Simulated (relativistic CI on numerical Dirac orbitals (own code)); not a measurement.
## Slater and spin-orbit integrals, Cm⁵¹⁺

These numbers are calculated, not measured: Dirac-Coulomb-Breit CI, orbitals from a KLI potential per configuration, model QED, unscaled Slater integrals (own radial code, finite nucleus).

Slater integrals F^k, G^k are unscaled and averaged over j, outside the closed core [Ar] 3d10; ζ comes from projecting the Hamiltonian with its Breit term on Σ l·s of the shell.

- 4s2.4p6.4d9: ζ(4d) = 220040 cm⁻¹; <r>(4d) = 0.2976, <r^2>(4d) = 0.1014 (bohr units).
- 4s2.4p6.4d8.4f: F^2(4d,4d) = 334750, F^4(4d,4d) = 227880, ζ(4d) = 219830, F^2(4d,4f) = 338450, F^4(4d,4f) = 219360, G^1(4d,4f) = 332600, G^3(4d,4f) = 233710, G^5(4d,4f) = 173050, ζ(4f) = 46455 cm⁻¹; <r>(4d) = 0.2978, <r^2>(4d) = 0.1016, <r>(4f) = 0.2742, <r^2>(4f) = 0.08507 (bohr units).
- 4s2.4p5.4d10: ζ(4p) = 1.8985e+06 cm⁻¹; <r>(4p) = 0.2955, <r^2>(4p) = 0.09931 (bohr units).

Q: Give the Racah parameters of the d shell in 4s2.4p6.4d8.4f.

A: B = F²/49 − 5F⁴/441 = 4248 cm⁻¹ and C = 35F⁴/441 = 18086 cm⁻¹.

Averages of the first 10 configurations, taken without configuration mixing, which lowers the lowest level and can move excited configurations by several eV; other configurations of the list can lie among them:

| Configuration | Parity | States | Average energy above the lowest level (eV) |
| --- | --- | --- | --- |
| 4s2.4p6.4d9 | even | 10 | 29.3 |
| 4s2.4p6.4d8.4f | odd | 630 | 378.1 |
| 4s2.4p5.4d10 | odd | 6 | 469.1 |
| 4s2.4p5.4d9.4f | even | 840 | 814.6 |
| 4s.4p6.4d10 | even | 2 | 885.0 |
| 4s.4p6.4d9.4f | odd | 280 | 1230.7 |
| 4s2.4p6.4d8.5s | even | 90 | 931.4 |
| 4s2.4p6.4d7.4f.5s | odd | 3360 | 1279.5 |
| 4s2.4p6.4d8.5p | odd | 270 | 1110.2 |
| 4s2.4p6.4d8.5d | even | 450 | 1300.8 |

The run behind this took 0.69 s on one thread of Arm Neoverse V2. The host was shared with other jobs, which can slow a run.
